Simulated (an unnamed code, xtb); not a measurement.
## Ranking isomers of CH7B2N+

4 gas-phase structures of CH7B2N+, found in a search over its isomers (lower ones may exist). Each was relaxed with GFN2-xTB; where two conformers were screened, the lower at r2SCAN-D4/def2-SVP is listed:

A. a doublet given by its coordinates
B. the doublet with the links of `B[CH]B[NH3+]`
C. the doublet with the links of `B[NH2+]B[CH2]`
D. the doublet with the links of `C[B]B[NH3+]`

A (Å):

| atom | x (Å) | y (Å) | z (Å) |
| --- | --- | --- | --- |
| C | -0.2752 | -0.5055 | -0.3509 |
| B | -1.7396 | -0.1559 | 0.6775 |
| B | -1.3427 | 0.7483 | -0.6060 |
| N | -1.4660 | 1.3162 | 0.8209 |
| H | -2.4292 | -0.9038 | 1.2225 |
| H | -2.2353 | 1.9449 | 1.0395 |
| H | -0.6327 | 1.6456 | 1.3069 |
| H | -1.6319 | 1.2407 | -1.6100 |
| H | -0.2000 | -1.0913 | 0.5879 |
| H | -0.3218 | -1.2345 | -1.1568 |
| H | 0.6845 | 0.0177 | -0.3778 |

Close contacts (Å): C1–B2 1.82, C1–B3 1.67, B2–B3 1.62, B2–N4 1.50, B3–N4 1.54, C1–H9 1.11, C1–H10 1.09, C1–H11 1.09, B2–H5 1.15, B3–H8 1.16, N4–H6 1.02, N4–H7 1.02.

**Question.** Make a reasoned guess at their ranking by r2SCAN-D4/def2-SVP single-point energy.

**Answer.** Calculated order at r2SCAN-D4/def2-SVP: D (0.0), A (26.1), B (43.8), C (43.9) kJ/mol. Less than 1 kcal/mol parts B and C, so the order within that pair means little.

Energies above the lowest of each column, in kJ/mol; the last columns are at PBE0-D3(BJ)/def2-SVP geometries (a dash: not run or not comparable):

```json
{"structure": "D", "GFN2-xTB": "20.7", "HF/STO-3G": "70.8", "r2SCAN-D4/def2-SVP": "0.0", "PBE0-D3(BJ)/def2-SVP": "0.0", "CCSD(T)/def2-SVP + ΔMP2/def2-TZVPP": "0.0"}
{"structure": "A", "GFN2-xTB": "0.0", "HF/STO-3G": "176.7", "r2SCAN-D4/def2-SVP": "26.1", "PBE0-D3(BJ)/def2-SVP": "19.6", "CCSD(T)/def2-SVP + ΔMP2/def2-TZVPP": "38.4"}
{"structure": "B", "GFN2-xTB": "18.4", "HF/STO-3G": "45.1", "r2SCAN-D4/def2-SVP": "43.8", "PBE0-D3(BJ)/def2-SVP": "48.3", "CCSD(T)/def2-SVP + ΔMP2/def2-TZVPP": "–"}
{"structure": "C", "GFN2-xTB": "10.8", "HF/STO-3G": "0.0", "r2SCAN-D4/def2-SVP": "43.9", "PBE0-D3(BJ)/def2-SVP": "44.5", "CCSD(T)/def2-SVP + ΔMP2/def2-TZVPP": "20.5"}
```

CCSD(T)/def2-SVP + ΔMP2/def2-TZVPP puts D lowest of those it was run on; GFN2-xTB picks A, HF/STO-3G picks C. CCSD(T)/def2-SVP + ΔMP2/def2-TZVPP orders those it was run on as D (0.0), C (20.5), A (38.4) kJ/mol. Flexible structures stand in one conformer each, not always the lowest. Frequencies (PBE0-D3(BJ)/def2-SVP) were run for A, C, D alone. Open shells are spin-unrestricted. ΔMP2 is the change of the MP2 energy from the smaller to the larger basis.

Over these structures GFN2-xTB departs from r2SCAN-D4/def2-SVP by 18.3 kJ/mol on average once a common shift is removed. The r2SCAN-D4/def2-SVP energy: about 2.6 s on a shared host (unnamed code).
